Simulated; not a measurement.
Results of a calculation; reference values are marked as such.
All-electron atom: the tellurium ion Te41+ in [Ne] 3s1. Level of theory: scalar-relativistic Kohn-Sham, LDA (Slater exchange, Perdew-Wang correlation), spin-polarised, spherical densities, point nucleus; open shells are filled with parallel spins first (spin-orbit coupling, left out, can overturn this in heavy ions) (a radial shooting solver on a logarithmic mesh with Libxc functionals).

Unscreened Slater integrals over Kohn-Sham orbitals (cm^-1). They are taken over the spin-up orbitals.

integral,value
"F0(3s,3s)",697660
"F0(3s,2p)",912620
"G1(3s,2p)",96622
"F0(3s,2s)",892280
"G0(3s,2s)",77061
"F0(3s,1s)",1048700
"G0(3s,1s)",55228
"F0(2p,2p)",1948300
"F2(2p,2p)",926740
"F0(2p,2s)",1786000
"G1(2p,2s)",1012600
"F0(2p,1s)",2646900
"G1(2p,1s)",502810
"F0(2s,2s)",1683900
"F0(2s,1s)",2370800
"G0(2s,1s)",236010
"F0(1s,1s)",7448000

Timing: the run behind this took 0.08 s (wall time) on one thread (processor not recorded).
